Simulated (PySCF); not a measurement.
Cartesian coordinates (Å):
```xyz
6

N      0.6617    -0.0520     0.5424
Si    -0.6015     0.0471    -0.4932
H      1.4575     0.5754     0.5200
H      0.7337    -0.7472     1.2766
H     -0.5674     1.1080    -1.5060
H     -1.6840    -0.9312    -0.3398
```
Charge +1, spin multiplicity 1.

Q: Predict the HOMO–LUMO gap, LUMO, HOMO and total energy from PySCF with PBE0-D3(BJ)/def2-TZVP.

A: 
| Property | Result |
|---|---|
| HOMO–LUMO gap | 7.26 eV |
| LUMO | -8.15 eV |
| HOMO | -15.41 eV |
| total energy | -346.2185 Ha |
